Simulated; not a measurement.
`SCBCl` + `CC(O)F` → `CC(O)(F)BCl` + CH₃SH  (formal exchange of groups at a B–C bond)

Isolated molecules relaxed with PBE0-D4/def2-TZVP; ΔE leaves out vibrations. CCSD(T)/CBS adds triple-zeta CCSD(T) − MP2 to the extrapolated MP2 energy (def2 sets, frozen cores). This one scheme is used for every species. DFT in def2-TZVPP. Each species was taken in one conformer, which may not be the lowest.

`SCBCl`:

Cartesian coordinates in Å:
```
S -1.029 0.878 -1.223
C 0.265 0.275 -0.112
B -0.219 -0.955 0.713
Cl 0.884 -1.691 1.847
H -0.335 1.891 -1.766
H 0.580 1.057 0.587
H 1.160 -0.018 -0.673
H -1.306 -1.437 0.627
```

`CC(O)F`:

Z-matrix (Å, degrees):
```
C
C 1 1.500
H 1 1.091 2 109.3
H 1 1.091 2 110.0 3 119.6
H 1 1.090 2 110.0 3 -120.1
O 2 1.377 1 109.2 3 -56.3
F 2 1.391 1 109.1 3 63.2
H 2 1.098 1 112.4 3 179.2
H 6 0.962 2 108.9 1 -174.9
```

`CC(O)(F)BCl`:

```xyz
11

C    -0.296   -0.637   -0.951
C    -0.010    0.476    0.041
O     1.218    1.068   -0.162
F    -1.010    1.444   -0.151
B    -0.142   -0.068    1.529
Cl    1.221   -0.767    2.330
H    -0.290   -0.219   -1.963
H    -1.278   -1.079   -0.776
H     0.468   -1.413   -0.878
H     1.316    1.267   -1.100
H    -1.197   -0.072    2.081
```

CH₃SH:

Z-matrix (Å, degrees):
```
C
S 1 1.806
H 1 1.089 2 111.5
H 1 1.089 2 111.5 3 -123.8
H 1 1.090 2 106.2 3 118.1
H 2 1.342 1 97.1 3 61.9
```

```json
{"level": "r2SCAN-D4", "ΔE (kJ/mol)": "24.4"}
{"level": "ωB97X-V", "ΔE (kJ/mol)": "24.2"}
{"level": "ωB97M-V", "ΔE (kJ/mol)": "24.4"}
{"level": "SCS-MP2/def2-TZVPP", "ΔE (kJ/mol)": "26.8"}
```

Q: What does CCSD(T)/CBS give? (Best estimate.)

A: the program gave: +25.4 kJ/mol. The listed levels differ from it by -1.0, -1.2, -1.0, 1.4 kJ/mol.

Largest T1 diagnostic among the species: 0.012.

In def2-TZVPP, CCSD(T) changes the Hartree–Fock value by −7.6 kJ/mol (the triples alone add −1.5 kJ/mol) and MP2 changes it by −5.2 kJ/mol. The D4 term adds −3.2 kJ/mol with B3LYP and −1.9 kJ/mol with PBE0; it sums over pairs of atoms, weighted by their polarisabilities, and B3LYP, whose exchange is more repulsive, gets the larger term.

B3LYP here is the variant with VWN-RPA as its local correlation; programs differ in this.

CCSD(T)/CBS has its own doubt, a few kJ/mol and more with outer-core shells, so smaller differences from it don't rank the levels.

Wall-clock times of runs on species here (6 to 11 atoms): PBE0-D4/def2-TZVPP single point (4 runs), 0.35 to 10 s each; r2SCAN-D4/def2-TZVPP single point (4 runs), 0.65 to 15 s each; wB97X-V/def2-TZVPP single point (4 runs), 0.9 to 18 s each; wB97M-V/def2-TZVPP single point (4 runs), 1.1 to 25 s each; CCSD(T)/def2-TZVPP single point (4 runs), 1.4 s to 5.5 min each; PBE0-D4/def2-TZVP vibrational analysis (3 runs), 7.5 s to 3.9 min each. They ran on 2 to 4 threads of various Arm Neoverse and Intel Xeon processors. The hosts were shared, so the times are rough. The program was a development build.
